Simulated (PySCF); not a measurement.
```xyz
7

B      1.7196     0.4223    -0.2537
B      0.3472    -0.0248    -0.0004
C     -0.9983    -0.4009     0.2855
N     -2.0976    -0.8187     0.5128
H      2.8360     0.7951    -0.2708
H      1.1265     0.2764     1.0193
H     -2.9334    -0.2495     0.5957
```

Charge 0, multiplicity 1.

Question: Give the Mulliken and meta-Löwdin atomic charges from PySCF with PBE0-D3(BJ)/def2-TZVP.

Answer: 
```csv
atom,Mulliken (e),meta-Löwdin (e)
B1,-0.04,-0.07
B2,-0.34,-0.41
C3,0.11,0.22
N4,-0.20,-0.27
H5,0.07,0.06
H6,0.13,0.19
H7,0.28,0.28
```
